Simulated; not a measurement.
Reactions of C₂H₄O₂, SMILES `O=CCO`.

Program: an electronic-structure code. Geometries: PBE0-D4/def2-TZVP. ΔE: electronic, gas phase. CCSD(T)/CBS is the MP2 limit (def2-TZVPP, def2-QZVPP) plus CCSD(T) − MP2 in def2-TZVPP, frozen cores. This one scheme is used for every species. Each species was taken in one conformer, which may not be the lowest. Close contacts that the SMILES don't draw, and that count in the energies: O···B 1.68 Å in `BCO`.

```
                                      reaction  HF/CBS(def2) (kJ/mol)  CCSD(T)/CBS(def2) (kJ/mol)
             `O=CCO` + `OCF` → `O=CCOCF` + H₂O                      7                           0
              `O=CCO` + CH₃SH → `CSCO` + `C=O`                     40                          31
             `O=CCO` + CH₃SH → `CSC=O` + CH₃OH                     -2                         -17
`O=CCO` + `CC(F)(F)F` → `O=CCC(F)(F)F` + CH₃OH                     34                          35
             `O=CCO` + `BCO` → `BCOCO` + `C=O`                      0                          38
```

Largest T1 diagnostic: 0.016, for `CSC=O`.

Wall-clock times of runs on species here: PBE0-D4/def2-TZVP vibrational analysis (11 runs), 0.8 s to 2.5 min each. They ran on 2 to 4 threads of various AMD EPYC, Arm Neoverse and Intel Xeon processors (where recorded). Some shared hosts; development build.
